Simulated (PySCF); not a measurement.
1-bromo-1-fluorocyclopropane (C3H4BrF), SMILES FC1(Br)CC1.

The structure is a stationary point at B3LYP-D3(BJ)/def2-SVP.

Two levels are set side by side: PBE/def2-TZVP (PySCF) and PBE0/def2-TZVP (PySCF). Same geometry, gas phase. Differences are taken from unrounded values.

| quantity | PBE0 |
|---|---|
| orbital gap (eV) | 7.48 |
| highest occupied level (eV) | -7.81 |
| lowest empty level (eV) | -0.33 |
| dipole moment (D) | 2.22 |
| mean polarisability (bohr³) | 54.0 |

Question: What does PBE give, and how far is it from PBE0? (Estimate from the structure and the level; the computed values follow.)

Answer: 
| quantity | PBE | PBE minus PBE0 |
|---|---|---|
| orbital gap (eV) | 5.14 | -2.33 |
| highest occupied level (eV) | -6.49 | 1.32 |
| lowest empty level (eV) | -1.35 | -1.02 |
| dipole moment (D) | 2.13 | -0.09 |
| mean polarisability (bohr³) | 55.7 | 1.7 |

PBE's occupied levels lie high since its potential decays too fast outside the molecule; exact exchange lowers them and widens the gap. PBE's more diffuse valence density responds more strongly to a field. Differences between two approximate levels are no errors against the true value.

Rough cost on one machine, each run with all the roots and properties that it gave: PBE0 against PBE within a factor of 2.
